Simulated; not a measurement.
Cf III, configuration [Rn] 5f8 7p2 (not the ground configuration). All-electron calculation, Dirac Kohn-Sham, LDA (Slater exchange, VWN5 correlation), spin-unpolarised, spherical densities, point nucleus; open shells fill j = l - 1/2 first. Program: a radial shooting solver on a logarithmic mesh with Libxc functionals.

Radial electron density D(r) = 4 pi r^2 rho(r):

```
   r/bohr * D(r) (the largest magnitude, 192, reaches the edge; | marks zero)
0.0008236 |       *
0.0009665 |        *
 0.001134 |          *
 0.001331 |            *
  0.00155 |               *
 0.001818 |                  *
 0.002134 |                     *
 0.002504 |                        *
 0.002939 |                            *
 0.003421 |                                *
 0.004015 |                                    *
 0.004711 |                                       *
 0.005529 |                                          *
 0.006436 |                                           *
 0.007553 |                                            *
 0.008864 |                                            *
   0.0104 |                                          *
  0.01221 |                                         *
  0.01421 |                                       *
  0.01668 |                                      *
  0.01957 |                                       *
  0.02297 |                                           *
  0.02673 |                                               *
  0.03137 |                                                    *
  0.03682 |                                                      *
  0.04321 |                                                     *
   0.0507 |                                                 *
  0.05903 |                                             *
  0.06927 |                                            *
  0.08129 |                                               *
  0.09539 |                                                    *
    0.111 |                                                     *
   0.1303 |                                                 *
   0.1529 |                                        *
   0.1795 |                                  *
   0.2106 |                                   *
   0.2452 |                                       *
   0.2877 |                                      *
   0.3376 |                              *
   0.3962 |                     *
   0.4613 |               *
   0.5413 |             *
   0.6352 |            *
   0.7454 |           *
   0.8748 |        *
    1.018 |      *
    1.195 |    *
    1.402 |   *
    1.646 | *
    1.916 |*
    2.248 |*
    2.639 *
    3.096 *
    3.634 *
     4.23 *
    4.964 *
    5.825 *
    6.836 *
    7.958 *
    9.339 *
```

D(r) has 4 maxima, at r = 0.00774, 0.0383, 0.108, 0.263 bohr, and minima at 0.0164, 0.0676, 0.190 bohr, inside which lie 2.10, 10.84, 30.31 electrons.

Run time: the run behind this took 0.31 s (wall time) on one thread (processor not recorded).
